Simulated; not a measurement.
Relaxation of a periodic cell of 20 atoms, B₉HN₉O (surface hBN monolayer, adsorbate OH), to a largest force component of 0.03 eV/Å in at most 60 steps.

Computed with DFT LDA, scalar-relativistic, plane waves, PAW. Settings: cutoff 420 eV, k mesh 2x2x1, gaussian smearing 0.05 eV, spin collinear.

```xyz
20
Lattice="7.5300 0.0000 0.0000 -3.7650 6.5212 0.0000 0.0000 0.0000 11.0000" Properties=species:S:1:pos:R:3
B 0.000 0.000 1.000
N 1.255 0.725 1.000
B -1.255 2.174 1.000
N 0.000 2.898 1.000
B -2.510 4.347 1.000
N -1.255 5.072 1.000
B 2.510 0.000 1.000
N 3.765 0.725 1.000
B 1.255 2.174 1.000
N 2.510 2.898 1.000
B 0.000 4.347 1.000
N 1.255 5.072 1.000
B 5.020 0.000 1.000
N 6.275 0.725 1.000
B 3.765 2.174 1.000
N 5.020 2.898 1.000
B 2.510 4.347 1.000
N 3.765 5.072 1.000
O 3.765 2.174 2.520
H 1.255 3.140 1.680
```

Task: Where does it end, and by what steps?

Result: The run converged. Limits of this set-up: coarse k mesh, slab without dipole correction. After 12 steps the energy has fallen by 5.074 eV; H20 moved furthest, 1.28 Å. Parted: B9–H20. Joined: N10–H20.

| step | energy less start (eV) | largest force component (eV/Å) | accepted |
| --- | --- | --- | --- |
| 0 | 0.0000 | 5.941 | yes |
| 1 | -2.0736 | 4.194 | yes |
| 2 | -2.9149 | 1.287 | yes |
| 3 | -3.5066 | 2.601 | yes |
| 4 | -4.1257 | 1.444 | yes |
| 5 | -4.5130 | 1.427 | yes |
| 6 | -4.7485 | 1.303 | yes |
| 7 | -4.9439 | 0.428 | yes |
| 8 | -5.0399 | 0.473 | yes |
| 9 | -5.0684 | 0.150 | yes |
| 10 | -5.0729 | 0.103 | yes |
| 11 | -5.0741 | 0.033 | yes |
| 12 | -5.0743 | 0.014 | yes |

```xyz
20
Lattice="7.5300 0.0000 0.0000 -3.7650 6.5212 0.0000 0.0000 0.0000 11.0000" Properties=species:S:1:pos:R:3
B -0.075 0.039 0.885
N 1.187 0.762 0.905
B -1.334 2.217 0.882
N -0.065 2.933 0.849
B -2.571 4.364 0.899
N -1.321 5.104 0.839
B 2.447 0.026 0.891
N 3.696 0.730 0.895
B 1.148 2.190 0.959
N 2.402 2.961 1.298
B -0.070 4.385 0.851
N 1.192 5.108 0.856
B 4.956 0.036 0.877
N 6.210 0.760 0.884
B 3.797 2.139 1.445
N 4.973 2.946 0.947
B 2.441 4.429 0.974
N 3.695 5.108 0.916
O 3.874 1.773 2.801
H 2.325 2.949 2.348
```

Whether the end is a true minimum wasn't checked by a vibrational analysis.

Time of the run: 98 s on 2 threads of Arm Neoverse V1, on a shared host, peak memory 0.86 GiB.
